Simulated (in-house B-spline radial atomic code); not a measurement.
Response and correlation along the 6-electron series, closed shell [He] 2s2 (2p1/2)2; the second-order energy is extrapolated in partial waves. Computed with a B-spline radial code for spherical atoms: relativistic RPA and second-order many-body perturbation theory on Dirac-Hartree-Fock.

Closed in jj coupling only.

```csv
ion,Z,dipole polarisability (bohr³),quadrupole polarisability (bohr⁵),ratio of RPA to uncoupled dipole,second order correlation energy (Eh),C6 of two such ions (Eh bohr⁶)
Lr97+,103,8.3527e-06,1.6413e-08,1.0213,-0.30263,2.1241e-08
Rf98+,104,7.766e-06,1.4867e-08,1.0206,-0.30502,1.9212e-08
Db99+,105,7.2203e-06,1.3464e-08,1.0199,-0.30761,1.7371e-08
Sg100+,106,6.7124e-06,1.2192e-08,1.0192,-0.31044,1.5703e-08
Bh101+,107,?,?,?,?,?
Hs102+,108,?,?,?,?,?
Mt103+,109,5.3905e-06,9.0405e-09,1.0173,-0.3204,1.1574e-08
```

Problem. Fill in the row of Bh101+.

Solution. dipole polarisability (bohr³): 6.2397e-06; quadrupole polarisability (bohr⁵): 1.1038e-08; ratio of RPA to uncoupled dipole: 1.0186; second order correlation energy (Eh): -0.3135; C6 of two such ions (Eh bohr⁶): 1.4189e-08.

Problem. Fill in the row of Hs102+.

Solution. dipole polarisability (bohr³): 5.7991e-06; quadrupole polarisability (bohr⁵): 9.99e-09; ratio of RPA to uncoupled dipole: 1.0179; second order correlation energy (Eh): -0.31685; C6 of two such ions (Eh bohr⁶): 1.2816e-08.

Problem. How fast does the dipole polarisability fall along the series?

Solution. From 8.353e-06 to 5.391e-06 bohr³; a fit of its logarithm against log Z from Z = 103 to 109 has slope -7.74.

Cost: 7 timed runs behind this needed 0.4 to 1.5 s of wall time each (median 0.5 s), on one thread (processor not recorded).
